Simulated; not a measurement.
The aim was a calculation of Cl$_{4}$Pd (SMILES [Cl][Pd-2]([Cl])([Cl])[Cl]), charge -2, singlet, at a GFN2-xTB geometry (such geometries of metal compounds can be far from the true shape) (all electrons, no relativity) (a gas-phase anion, which may not be bound at this level) with HF/3-21G.

The input:
Input:
```yaml
crystal:
  periodic: [true, true, true]
  atoms:
    - {symbol: Pd, position_ang: [-0.00000000, -0.00000000, -0.00000000]}
    - {symbol: Cl, position_ang: [2.19013518, -0.73965983, 0.01465684]}
    - {symbol: Cl, position_ang: [0.73958819, 2.19017230, 0.01257871]}
    - {symbol: Cl, position_ang: [-2.19013518, 0.73965983, -0.01465684]}
    - {symbol: Cl, position_ang: [-0.73958819, -2.19017230, -0.01257871]}
basis:
  gaussian:
    orbitals: 3-21G.json
hamiltonian:
  xc: hf
total_charge: -2
```
The basis file holds 3-21G in the JSON format of the Basis Set Exchange.

The log (banner, timings and long lists left out):

```
Error: YAML parse error: error: line 2 column 3: crystal: missing field `lattice` (a structure is typed as `lattice` and `atoms`, a molecule's as `atoms` in Å alone, or read from a run's directory, `checkpoint`)
 --> <input>:2:3
  |
1 | crystal:
2 |   periodic: [true, true, true]
  |   ^ crystal: missing field `lattice` (a structure is typed as `lattice` and `atoms`, a molecule's as `atoms` in Å alone, or read from a run's directory, `checkpoint`)
3 |   atoms:
4 |     - {symbol: Pd, position_ang: [-0.00000000, -0.00000000, -0.0000…
  |
```

Question: Diagnose this run.

Answer: periodic was left true beside a Gaussian basis. The program stops before any SCF cycle: `Error: YAML parse error: error: line 2 column 3: crystal: missing field 'lattice' (a structure is typed as 'lattice' and 'atoms', a molecule's as 'atoms' in Å alone, or read from a run's directory, 'checkpoint')`. Mend: periodic: [false, false, false].
```diff
 crystal:
-  periodic: [true, true, true]
+  periodic: [false, false, false]
   atoms:
```
The mended run converges to -6744.49493 Eh.
